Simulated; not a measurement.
Values are calculated unless marked as measured or tabulated.
All-electron atom: Tl32+ in [Kr] 4d10 4f3 (the NIST ground configuration).

Level of theory: Dirac Kohn-Sham, LDA (Slater exchange, Perdew-Zunger correlation), spin-unpolarised, spherical densities, point nucleus; open shells are shared between the two j in proportion to 2j + 1 (a radial shooting solver on a logarithmic mesh with Libxc functionals).

Energy parts (hartree):
part                       energy
total                 -19748.6374
kinetic                22970.3815
electron-nucleus      -47746.7990
Hartree                 5350.3374
exchange-correlation    -322.5573

Orbitals (lengths in bohr, moments of r in powers of bohr; <r^-3> diverges for s and p1/2; r(max) is where P^2 peaks; r(90%) holds 90 % of the orbital's charge):
\begin{tabular}{lrrrrrr}
orbital & occ. & eigenvalue (hartree) & <r^-3> & <1/r> & r(90%) & r(max) \\ \hline
1s1/2 & 2 & -3182.550 & - & 99.47 & 0.0299 & 0.01003 \\
2s1/2 & 2 & -601.9346 & - & 24.53 & 0.107 & 0.05838 \\
2p1/2 & 2 & -579.5842 & - & 24.48 & 0.0934 & 0.04280 \\
2p3/2 & 4 & -503.7674 & 22370 & 19.68 & 0.105 & 0.05041 \\
3s1/2 & 2 & -176.5723 & - & 9.030 & 0.260 & 0.1641 \\
3p1/2 & 2 & -166.5553 & - & 8.939 & 0.251 & 0.1530 \\
3p3/2 & 4 & -149.5664 & 5305 & 7.691 & 0.273 & 0.1683 \\
3d3/2 & 4 & -133.0829 & 927.4 & 7.581 & 0.247 & 0.1307 \\
3d5/2 & 6 & -129.4553 & 761.8 & 7.301 & 0.253 & 0.1349 \\
4s1/2 & 2 & -69.46995 & - & 4.057 & 0.531 & 0.3601 \\
4p1/2 & 2 & -65.12107 & - & 3.968 & 0.535 & 0.3564 \\
4p3/2 & 4 & -60.33391 & 1523 & 3.546 & 0.572 & 0.3839 \\
4d3/2 & 4 & -53.27088 & 254.5 & 3.404 & 0.575 & 0.3701 \\
4d5/2 & 6 & -52.30139 & 206.4 & 3.311 & 0.585 & 0.3780 \\
4f5/2 & 1.28571 & -43.52076 & 51.54 & 3.098 & 0.567 & 0.3173 \\
4f7/2 & 1.71429 & -43.25966 & 49.31 & 3.065 & 0.571 & 0.3203 \\
\end{tabular}

The highest occupied level is 4f7/2 at -1177.2 eV. The density falls to 0.001 e/bohr^3 at r = 1.14 bohr. Summed over all electrons, <r^2> = 4.274 bohr^2, which gives a Langevin (diamagnetic) susceptibility term of -3.39 x 10^-6 cm^3/mol. For comparison, the ionisation energy in NIST's Atomic Spectra Database is 1230 eV (theoretical). In exact Kohn-Sham theory the highest level is minus the ionisation energy, but local and semilocal functionals leave it too shallow, through self-interaction and a potential that decays too fast; potentials with the right tail come closer.

Beside tabulated values, note that spin-unpolarised runs miss the spin-polarisation part of the exchange energy of open shells.

Time and hardware: the run behind this took 0.13 s of wall time on one thread (processor not recorded).
